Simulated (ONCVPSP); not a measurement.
**Building the ONCV potential for californium (PBE, scalar-relativistic).**

| Quantity | Value |
| --- | --- |
| Element | Cf (Z = 98) |
| Generator | ONCVPSP 4.0.1 |
| Type | optimised norm-conserving Vanderbilt (ONCV) |
| Functional | PBE |
| Relativity | scalar-relativistic |
| Frozen core | [Xe] 4f14 5d10 5f9 |
| Valence charge | 11 |
| Reference configuration | 6s2 6p6 6d1 (charge +2) |
| Partial waves | 6s: rc 1.55 bohr, ncon 3, nbas 6, qcut 4.1 1/bohr, 2 projectors, debl 0.7 Ha; 6p: rc 2.35 bohr, ncon 3, nbas 7, qcut 5.4 1/bohr, 2 projectors, debl 2.6 Ha; 6d: rc 2.60 bohr, ncon 4, nbas 8, qcut 4.2 1/bohr, 2 projectors, debl 2.6 Ha |
| Local potential | polynomial inside 1.45 bohr (lpopt 5, dvloc0 0 Ha) |
| Core correction | Teter function, fcfact 5, rcfact 1.65 |

In the s channel the program set the typed energies aside and used -2.734, 0.250 Ha.

All-electron outer shells of the reference configuration (PBE, scalar-relativistic, ld1.x):

```
shell  level (eV)  outermost node (bohr)  outermost maximum (bohr)
   6p      -41.30                   0.79                      1.42
   5f      -22.54                   0.38                      0.86
   6d      -14.57                   0.94                      2.07
```

Q: Does the generator finish with these settings?

A: Yes, a potential is produced and its reference levels are reproduced.

Q: Estimate the cutoffs (Ha) at which the residual kinetic energy of the hardest occupied pseudo-wave falls to 1 and 0.1 mHa per electron.

A: 41 Ha and 86 Ha.

Q: Does the potential have ghost states?

A: No bound ghost flagged; GHOST(+) flagged for s at 53.8 eV, p at 103.8 eV.

Q: Which valence shell sets the plane-wave cutoff?

A: 6s: 41 Ha for 1 mHa per electron, against 6 Ha for 6d.

Its largest configuration-test error is -151 meV (6s2 6p6 6d0). 1 of 4 tests not solved or not reliable.

Timing: the ONCVPSP run behind this needed 4.5 s on one thread (processor not recorded).
